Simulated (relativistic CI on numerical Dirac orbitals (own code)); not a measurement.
# What each ingredient does to the levels of Mc93+

Base calculation: Dirac-Coulomb-Breit CI, separate exchange-only KLI orbitals for each configuration, model QED (radiative potential, 1s self-energy scaled to tabulated hydrogen-like ionisation energies up to Z = 110 and extrapolated), unscaled Slater integrals.

Configurations in the expansion (outside the closed core [Ne]): 3s²3p⁶3d⁴, 3s²3p⁵3d⁵, 3s²3p⁴3d⁶, 3s3p⁶3d⁵, 3p⁶3d⁶, 3s²3p⁶3d³4s, 3s3p⁵3d⁶, 3s²3p⁶3d³4p, 3s²3p⁶3d³4d, 3s²3p⁵3d⁴4s, 3s²3p⁶3d³4f, 3s²3p⁶3d²4s², 3s²3p⁶3d²4s4p, 3s²3p⁶3d²4s4d, 3s²3p⁵3d³4s², 3s²3p⁶3d³5s. Levels of other configurations are missing.

Variants: (1) P86 correlation estimate; (2) Breit term removed. Shifts of the energy above 3s²3p⁶3d⁴ ³P0, in eV, for the lowest level and the first level of each name with at least 55 % of one term (blank where a level changes its place among those of its configuration and J or its character, or is not in the variant):

```
         Level     Base   Δ(1)    Δ(2)
 3s²3p⁶3d⁴ ³P0     0.00   0.00    0.00
 3s²3p⁶3d⁴ ⁵D2  1119.43   0.00  +19.93
 3s²3p⁶3d⁴ ⁵D0  1122.38   0.00  +18.10
 3s²3p⁶3d⁴ ³H5  1129.38   0.00  +29.47
 3s²3p⁶3d⁴ ¹I6  1131.16   0.00  +34.45
 3s²3p⁶3d⁴ ³F4  1185.25   0.00  +23.99
 3s²3p⁶3d⁴ ¹S0  1248.60   0.00  +15.87
 3s²3p⁶3d⁴ ³H6  1700.79   0.00  +42.28
 3s²3p⁶3d⁴ ³G5  1702.99   0.00  +38.38
3s²3p⁵3d⁵ ³P°0  1744.20  +0.41  +21.86
 3s²3p⁶3d⁴ ³P1  1755.27   0.00
```

At this charge energies of transitions that change n are usually good to better than 1 %, and those within a shell (Δn = 0) to a few per cent.

Ionisation energy from the two ground configurations alone: base 15060.8 eV; Breit term removed 15086.9 eV.

LS names give the leading component of a level, which can be under half, so a name can repeat, a term be missing and a line seem to break the LS rules.

Run times: 3 timed runs behind this needed 1.1 to 1.6 s of wall time each, on one thread (processor not recorded).
